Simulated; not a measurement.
Reactions of `[Cl][SnH2][SeH]`.

Program: an electronic-structure code. Geometries: PBE0-D4/def2-TZVP. ΔE: electronic, gas phase. CCSD(T)/CBS is the MP2 limit (def2-TZVPP, def2-QZVPP) plus CCSD(T) − MP2 in def2-TZVPP, frozen cores. This one scheme is used for every species, atoms too. No spin–orbit coupling; open shells (•) take unrestricted orbitals. Spin–orbit coupling would lower the free atoms: a little for Cl. Elements past krypton have def2 core potentials. Bonds to In, Se, Sn are less sure, by a few kJ/mol each and by 10 to 20 or more in all where they break to atoms, as the def2 sets lack core-valence functions. Scalar relativity is left out up to krypton. One conformer a species, not always the lowest. Close contacts that the SMILES don't draw, and that count in the energies: Se···Al 2.75 Å in `[AlH2][BH]C[SeH]`.

| reaction | CCSD/CBS(def2) (kJ/mol) | CCSD(T)/CBS(def2) (kJ/mol) |
| --- | --- | --- |
| `[Cl][SnH2][SeH]` + CH₃OH → `C[O][SnH2][SeH]` + HCl | 72 | 68 |
| `[Cl][SnH2][SeH]` + `SC1=NC1` → `[SeH]C1=NC1` + `[SH][SnH2][Cl]` | 19 | 19 |
| `[Cl][SnH2][SeH]` + `CC(C)F` → `C[Se][SnH2][Cl]` + `CCF` | 24 | 23 |
| `[Cl][SnH2][SeH]` + `C#CCOC` → `C#[C][SnH2][Cl]` + `COC[SeH]` | 79 | 75 |
| `[Cl][SnH2][SeH]` + H₂S → `[SH][SnH2][SeH]` + HCl | 32 | 30 |
| `[Cl][SnH2][SeH]` + `OC[BH][AlH2]` → `[OH][SnH2][Cl]` + `[AlH2][BH]C[SeH]` | -17 | -23 |
| `[Cl][SnH2][SeH]` + H₂O → `[OH][SnH2][Cl]` + H₂Se | 61 | 61 |
| `[Cl][SnH2][SeH]` → Cl• + `[SeH][SnH2]`• | 388 | 398 |
| `[Cl][SnH2][SeH]` + `B1C[SiH2]1` → `[SeH][SnH3]` + `ClB1C[SiH2]1` | 16 | 16 |
| `[Cl][SnH2][SeH]` + `O=C=[N][In]([F])[F]` → `O=C=[N][SnH2][Cl]` + `[F][In]([F])[SeH]` | -33 | -33 |

Largest T1 diagnostic: 0.018, for `O=C=[N][In]([F])[F]`.

Wall times of runs on species here (2 to 11 atoms): PBE0-D4/def2-TZVPP single point (27 runs), 0.2 to 8.5 s each; PBE0-D4/def2-TZVP vibrational analysis (24 runs), 0.8 s to 7.6 min each. They ran on 2 to 4 threads of various AMD EPYC and Arm Neoverse processors (where recorded). Some hosts were shared, so the times are rough. The program was a development build.
